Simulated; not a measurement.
The same silylene extrusion along the group F, Cl, Br.

Program: an electronic-structure code. Geometries: PBE0-D4/def2-TZVP. ΔE: electronic, gas phase. CBS: MP2 limit from def2 TZ/QZ plus the TZ coupled-cluster correction, frozen cores. This one scheme is used for every species. Functionals use def2-TZVPP. For Br outer-core shells are correlated without core-valence functions, which leaves a few kJ/mol of doubt a bond. Scalar relativity is left out up to krypton. Each species was taken in one conformer, which may not be the lowest.

```json
{"reaction": "`CO[Si](C)(O)F` → `CF` + `CO[Si]O`", "ωB97M-V (kJ/mol)": "392", "r2SCAN-D4 (kJ/mol)": "414", "CCSD/CBS(def2) (kJ/mol)": "406", "CCSD(T)/CBS(def2) (kJ/mol)": "405"}
{"reaction": "`CO[Si](C)(O)Cl` → `CCl` + `CO[Si]O`", "ωB97M-V (kJ/mol)": "320", "r2SCAN-D4 (kJ/mol)": "343", "CCSD/CBS(def2) (kJ/mol)": "328", "CCSD(T)/CBS(def2) (kJ/mol)": "328"}
{"reaction": "`CO[Si](C)(O)Br` → `CBr` + `CO[Si]O`", "ωB97M-V (kJ/mol)": "306", "r2SCAN-D4 (kJ/mol)": "328", "CCSD/CBS(def2) (kJ/mol)": "315", "CCSD(T)/CBS(def2) (kJ/mol)": "315"}
```

Largest T1 diagnostic: 0.014, for `CO[Si]O`.

Wall times of runs on species here: PBE0-D4/def2-TZVP vibrational analysis (4 runs), 7.5 to 85 s each. They ran on 2 threads (processor not recorded). Development build of the program.
